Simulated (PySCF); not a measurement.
**Computed structure and properties of [Cm(CH3)2]+**

System: [Cm(CH3)2]+ (octet); start: displaced along the imaginary mode (C1). Method: PySCF 2.14.0, UKS PBE0, Cm Stuttgart RSC 1997 with ECP60, C def2-SVP, H def2-SVP; non-relativistic Hamiltonian with scalar-relativistic core potentials where named; density fitting; no spin-orbit coupling.

Input of the relaxation:

```python
mol = gto.M(atom='''
Cm    -0.00823     0.00931    -0.00000
C      0.08325    -0.09412     2.40592
H     -0.88029    -0.52026     2.77362
H      0.89143    -0.51854     3.07595
H      0.00705     1.01832     2.62865
C      0.08325    -0.09418    -2.40592
H     -0.88224     0.50543    -2.57621
H      0.89337     0.50370    -2.87854
H      0.00705    -1.02979    -3.02347''',
    basis={'Cm': 'Stuttgart RSC 1997', 'C': 'def2-SVP', 'H': 'def2-SVP'},
    ecp={'Cm': 'Stuttgart RSC 1997'},
    charge=1, spin=7)
mf = dft.UKS(mol, xc='PBE0')
mf.grids.atom_grid = (50, 194)  # f atoms: unpruned, at least (60, 302)
mf = mf.density_fit()  # fitting sets: Cm AutoAux, C def2-universal-JKFIT, H def2-universal-JKFIT
mf.conv_tol = 1e-08; mf.max_cycle = 55
mf.kernel(dm0)  # dm0: converged density of the start geometry
# quasi-Newton relaxation in Cartesian coordinates to a largest gradient under 0.00045 Eh/bohr, steps kept in the point group
```

Run from Python with OMP_NUM_THREADS=4; the lines above give its settings. Where DIIS fails, smearing, a level shift and second-order steps follow.
It took 5.7 min on 4 threads of Arm Neoverse V1, on a shared host, from the converged density of the start.

Course of the relaxation:

```
step  energy above end (eV)  largest force component within the symmetry (eV/Å)
   0                 1.5667                                               0.747
   1                 1.4012                                               0.671
   2                 1.1326                                               1.023
   3                 0.8874                                               1.180
   4                 0.6618                                               0.633
   5                 0.4854                                               0.578
   6                 0.3484                                               0.531
   7                 0.2551                                               0.417
  36                 0.0008                                               0.086
  37                 0.0003                                               0.020
  38                 0.0002                                               0.015
  39                 0.0002                                               0.055
  40                 0.0001                                               0.014
  41                 0.0000                                               0.015
```
(The steps between are left out.)

Relaxed geometry (C1):

```xyz
9

Cm   -1.0178    1.1370    0.0000
C     0.0545    0.0224    1.6753
H    -0.5124   -0.8788    1.9788
H     1.0543   -0.3197    1.3530
H     0.1769    0.6522    2.5771
C    -0.0277   -0.0460   -1.6792
H    -0.4294    0.2158   -2.6760
H     1.0641    0.1303   -1.6987
H    -0.1680   -1.1332   -1.5302
```

```json
{"contact": "Cm1–C2 (CH3)", "Å": "2.280"}
{"contact": "Cm1–C6 (CH3)", "Å": "2.280"}
```

On the finer grid (75, 302):

```yaml
HOMO: -11.65 eV
LUMO: -7.32 eV
Dipole_about_the_centre_of_mass: 2.60 D
Spin_squared: 15.769
Set_of_Mulliken_populations_of_Cm1_outside_the_core_potential: s 4.53, p 12.09, d 11.06, f 7.24
D3_BJ_dispersion_energy_not_in_the_energies: -0.146 eV
```

```json
{"atom": "Cm1", "Mulliken (e)": "1.08", "Löwdin (e)": "0.63", "spin (e)": "7.11"}
{"atom": "C2", "Mulliken (e)": "-0.37", "Löwdin (e)": "-0.11", "spin (e)": "-0.06"}
{"atom": "H3", "Mulliken (e)": "0.10", "Löwdin (e)": "0.10", "spin (e)": "0.00"}
{"atom": "H4", "Mulliken (e)": "0.11", "Löwdin (e)": "0.10", "spin (e)": "0.00"}
{"atom": "H5", "Mulliken (e)": "0.11", "Löwdin (e)": "0.10", "spin (e)": "0.00"}
{"atom": "C6", "Mulliken (e)": "-0.37", "Löwdin (e)": "-0.11", "spin (e)": "-0.06"}
{"atom": "H7", "Mulliken (e)": "0.12", "Löwdin (e)": "0.09", "spin (e)": "0.00"}
{"atom": "H8", "Mulliken (e)": "0.11", "Löwdin (e)": "0.10", "spin (e)": "0.00"}
{"atom": "H9", "Mulliken (e)": "0.11", "Löwdin (e)": "0.10", "spin (e)": "0.00"}
```

On the grid (50, 194), as all that follows. Harmonic modes: a minimum; lowest 68 cm⁻¹ (negative: unstable), highest 3128 cm⁻¹, zero-point energy 1.815 eV.

Taking off one CH3 (charge -1, singlet; the rest: octet) in vacuum, both parts rigid, costs 15.74 eV; the small basis without counterpoise inflates it. Most of it is the attraction of opposite charges; other ways to part are cheaper, and one spin state was tried for the rest.

Rigid scan of CH3 along the line from its metal:

(distance to C2 (Å), energy (eV)): (1.98, 0.774), (2.08, 0.301), (2.18, 0.066), (2.28, 0.000), (2.38, 0.051), (2.48, 0.182), (2.68, 0.576), (2.98, 1.267), (3.38, 1.987), (3.88, 2.420)

One start shape was tried, so this needn't be the lowest isomer.

Open shells may have lower solutions than the one found.
